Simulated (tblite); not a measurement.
Species: C8H9N3.
SMILES with atom numbers: `[CH3:1][c:2]1[cH:3][cH:4][c:5]2[n:6][n:7]([CH3:8])[n:9][c:10]2[cH:11]1` (hydrogens: H12, H13, H14 on C1; H15 on C3; H16 on C4; H17, H18, H19 on C8; H20 on C11)

Structure used (GFN2-xTB), in Å, numbered top down from 1:
```xyz
20
C8H9N3 angstrom
C     -3.4178    0.2554   -0.1714
C     -1.9569   -0.0471   -0.0222
C     -1.5800   -1.2770    0.5702
C     -0.2760   -1.6396    0.7635
C      0.7069   -0.7331    0.3502
N      2.0489   -0.7763    0.3932
N      2.4202    0.3559   -0.1400
C      3.8027    0.7068   -0.2588
N      1.4764    1.1647   -0.5419
C      0.3394    0.5110   -0.2491
C     -1.0049    0.8503   -0.4355
H     -3.5727    1.1165   -0.8162
H     -3.9465   -0.5990   -0.5908
H     -3.8568    0.4720    0.8030
H     -2.3685   -1.9496    0.8768
H      0.0002   -2.5796    1.2141
H      3.9115    1.4170   -1.0756
H      4.1559    1.1651    0.6671
H      4.3803   -0.1954   -0.4498
H     -1.2674    1.7926   -0.8899
```

All values are computed: GFN2-xTB (tblite) harmonic vibrations without scaling, gas phase. Errors from tens to a few hundred cm⁻¹ against measured bands are possible. The optimisation stopped once no atom felt more than 0.01 eV/Å.

Lowest wavenumbers of the output (negative numbers stand for imaginary wavenumbers):
```
mode    cm-1
  1     -41.9
  2      70.5
  3     102.7
  4     183.5
  5     229.2
  6     269.9
  7     333.2
  8     347.3
  9     411.4
 10     434.2
 11     465.6
 12     570.4
 13     594.3
 14     638.2
 15     688.6
```

Is this structure a minimum?

Not by this Hessian. 1 mode is imaginary beyond 20i (42i cm⁻¹), so at this level the point lies at or near a first-order saddle. The curvature is small, so loose convergence or finite differences may be the whole cause.

Which atoms move in the imaginary mode?

42i: H19 (methyl hydrogen) 34 %, H18 (methyl hydrogen) 32 %, H17 (methyl hydrogen) 32 %. These are shares of the mass-weighted motion.

What is the remedy?

Step along that mode in both directions, optimise again with tighter thresholds and repeat the frequencies. The zero-point energy of this point (98.7 kcal/mol) counts the 53 real modes alone, and thermal corrections from it aren't those of a minimum.

Cost: the GFN2-xTB harmonic vibrations run behind this (20 atoms in its input) took 0.89 s of wall time on one thread of Intel Xeon Platinum 8488C, with a peak memory of 0.18 GiB. The host was shared with other jobs, which can slow a run.
